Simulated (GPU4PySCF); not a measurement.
GPU4PySCF job for Al2(mu-Me)2(OMe)4 (C6H18Al2O4), SMILES [O]([Al]([O]C)[CH3])C.[Al]([O]C)([O]C)[CH3] (of the two monomers; the molecule is their bridged dimer), neutral, multiplicity 1, PBE-D3(BJ)/def2-TZVP. The structure is a stationary point at PBE-D3(BJ)/def2-TZVP. The isomer is the one that the SMILES or the coordinates give; other isomers of the formula were not compared. The values are those of a single conformer.

```python
import numpy as np
import cupy as cp
from pyscf import gto, lo
from gpu4pyscf import dft
from gpu4pyscf.properties import polarizability, raman as raman_tools
from pyscf.hessian import thermo

mol = gto.M(
    atom='''
    Al    1.03310790    0.06489101   -0.68202141
    Al   -1.17150544    0.17291638    0.58921862
    C    -0.09842437    1.79311453   -0.20509518
    H     0.91430371    2.23611429   -0.16250942
    H    -0.58547918    2.29860743    0.65145838
    H    -0.57780066    2.14619817   -1.12789803
    O     2.46088172   -0.06453808    0.25220512
    C     2.67916897   -0.27339531    1.63014157
    H     3.75461136   -0.17192845    1.84917854
    H     2.12769537    0.45139319    2.25510258
    H     2.36595316   -1.28629217    1.94704634
    O     1.17528960    0.13737705   -2.38154321
    C     2.25559663   -0.16521560   -3.23942663
    H     2.38188834    0.64197149   -3.98072499
    H     3.20973991   -0.28037770   -2.69550199
    H     2.06211551   -1.10176954   -3.79196475
    C    -0.28613834   -1.55472485   -0.26637351
    H    -0.81743881   -2.05191145    0.56816294
    H     0.66954061   -2.11248435   -0.27692182
    H    -0.82102229   -1.80509794   -1.19296721
    O    -0.82636986    0.23603651    2.26489789
    C    -1.06382627   -0.66359713    3.32129941
    H    -0.46853045   -0.36510825    4.19984155
    H    -2.12742613   -0.67300913    3.61825480
    H    -0.77542200   -1.70221300    3.06531575
    O    -2.78308148    0.22610497    0.02591601
    C    -3.34816472    0.18051408   -1.26317334
    H    -4.44222857    0.28942533   -1.18780031
    H    -2.97322310    0.99317103   -1.91290698
    H    -3.14114020   -0.77820278   -1.77477005
    ''',
    basis='def2-TZVP',
    charge=0,
    spin=0,
    max_memory=12000,
    verbose=3,
)
mf = dft.RKS(mol, xc='pbe').density_fit(auxbasis='def2-universal-jkfit')
mf.disp = 'd3bj'
mf.grids.atom_grid = (99, 590)
mf.conv_tol = 1e-11
mf.max_cycle = 100
mf.kernel()
e0, conv0, cyc0 = mf.e_tot, mf.converged, mf.cycles
h, atoms = mf.Hessian(), range(mol.natm)
h1 = h.make_h1(mf.mo_coeff, mf.mo_occ, None, atoms)
mo1, mo_e1 = h.solve_mo1(mf.mo_energy, mf.mo_coeff, mf.mo_occ, h1, h.gen_vind(mf.mo_coeff, mf.mo_occ), atoms)
hess = h.hess_elec(mf.mo_energy, mf.mo_coeff, mf.mo_occ, mo1, mo_e1, h1, atoms).get() + h.hess_nuc(mol)
if mf.do_disp():
    hess += h.get_dispersion()
for i in atoms:  # the response of the grid is left out: restore translational invariance
    hess[i, i] -= hess[i].sum(axis=0)
hess = (hess + hess.transpose(1, 0, 3, 2)) / 2
vib = thermo.harmonic_analysis(mol, hess, imaginary_freq=False)
th = thermo.thermo(mf, vib['freq_au'][vib['freq_au'] > 0], 298.15, 101325)
thermo.dump_thermo(mol, th)
g0 = cp.asnumpy(mf.nuc_grad_method().set(verbose=0).kernel())

# dipole derivatives [dipole axis, atom, xyz] from the same response (mo1 is in the orbital basis)
r, irp = mol.intor('int1e_r'), mol.intor('int1e_irp').reshape(3, 3, mol.nao, mol.nao)
dm0, c = mf.make_rdm1().get(), mf.mo_coeff.get()
dmu = np.einsum('a,xt->xat', mol.atom_charges(), np.eye(3)) - 4 * np.einsum('atpi,xpi->xat', cp.asnumpy(cp.asarray(mo1)), c.T @ r @ c[:, mf.mo_occ.get() > 0], optimize=True)
for a, (_, _, p0, p1) in enumerate(mol.aoslice_by_atom()):
    dmu[:, a] += 2 * np.einsum('xtij,ij->xt', irp[:, :, :, p0:p1], dm0[:, p0:p1])
L, ok = vib['norm_mode'], []
ir = 974.8801 * (np.einsum('xat,kat->kx', dmu, L) ** 2).sum(1)       # km/mol
apt = np.einsum('xax->a', dmu) / 3
print('mode   freq/cm-1   IR/(km/mol)')
for k, w in enumerate(vib['freq_wavenumber']):
    print(f'{k + 1:4d} {w:11.2f} {ir[k]:13.3f}')
print('max |gradient| / (hartree/bohr):', abs(g0).max())
print('APT charges:', apt.round(4))
```

Log of the run:

```
converged SCF energy = -1024.75083521258

WARN: DFTD3 does not support analytical Hessian, using finite difference


WARN: Mole.unit (angstrom) is changed to Bohr

temperature 298.1500 [K]
pressure 101325.00 [Pa]
Rotational constants [GHz] 0.80313 0.55483 0.38222
Symmetry number 1
Zero-point energy (ZPE) 0.23363 [Eh]   613406.582 [J/mol]
                           tot       elec      trans        rot        vib
Entropy [J/mol/K]       697.158      0.000    175.324    133.521    388.313
Cv [J/mol/K]            289.717      0.000     12.472     12.472    264.774
Cp [J/mol/K]            298.031      0.000     20.786     12.472    264.774
Internal energy [J/mol]                      3718.434   3718.434 664145.864
Internal energy [Eh]   -1024.49504  -1024.75084
Enthalpy [J/mol]                             6197.391   3718.434 664145.864
Enthalpy [Eh]          -1024.49410
Gibbs free energy [J/mol]                  -46075.482 -36090.806 548370.231
Gibbs free energy [Eh] -1024.57327
mode   freq/cm-1   IR/(km/mol)
   1       16.77         2.346
   2       25.27         0.116
   3       28.78         0.334
   4       34.83         0.247
   5       45.03         2.149
   6       56.83         0.100
   7       58.72         0.536
   8       63.68         0.288
   9       66.44         0.040
  10       76.62         2.492
  11       86.50         4.149
  12       94.88         0.015
  13      122.13         1.331
  14      129.07         1.388
  15      148.94         3.054
  16      161.48         1.422
  17      168.57         3.971
  18      174.23         4.433
  19      202.13         9.219
  20      213.27         2.518
  21      223.53         1.886
  22      240.40        45.121
  23      262.13        40.059
  24      326.74         5.396
  25      351.58         2.455
  26      362.13        46.284
  27      463.82         0.718
  28      542.84       170.483
  29      577.57         3.278
  30      610.96       177.687
  31      628.32       171.837
  32      643.64         6.905
  33      662.46        21.959
  34      675.58         7.336
  35      748.42         9.546
  36      797.78       177.751
  37     1120.59       132.256
  38     1121.69       100.145
  39     1126.14       411.035
  40     1129.51        36.229
  41     1140.46         1.925
  42     1141.04         3.127
  43     1144.89         0.629
  44     1145.60         0.288
  45     1169.53        71.992
  46     1171.55        72.233
  47     1174.13       258.780
  48     1177.13       153.508
  49     1231.41        43.041
  50     1237.78        23.094
  51     1382.08         1.738
  52     1388.84         3.017
  53     1395.67         1.796
  54     1401.57         4.051
  55     1435.33         7.463
  56     1436.35         4.405
  57     1438.07         5.690
  58     1440.89         2.712
  59     1443.75         0.262
  60     1444.34         9.939
  61     1444.91         1.214
  62     1447.44         0.943
  63     1450.34         3.225
  64     1452.25         5.169
  65     1453.02         2.841
  66     1453.59         6.497
  67     2893.32        79.458
  68     2901.59        85.691
  69     2903.72        99.184
  70     2914.40       115.214
  71     2930.52         0.176
  72     2934.07         0.627
  73     2947.00        51.301
  74     2952.68        60.907
  75     2955.09        56.762
  76     2969.17        44.668
  77     2978.28         9.092
  78     2979.56        46.014
  79     2983.19         1.879
  80     2985.67        47.372
  81     2988.07        67.812
  82     2988.63        39.575
  83     3054.21         1.917
  84     3062.41         0.992
max |gradient| / (hartree/bohr): 5.888195820316058e-05
APT charges: [ 1.6696  1.6259 -0.5493  0.0493  0.0558  0.0329 -0.9759  0.5321 -0.0565
 -0.0443 -0.0652 -1.0094  0.5933 -0.0675 -0.0519 -0.0714 -0.5339  0.0241
  0.0364  0.0273 -0.9908  0.5665 -0.0514 -0.0622 -0.0693 -0.985   0.5448
 -0.0522 -0.0599 -0.0619]
```

The calculation finished and met its thresholds.
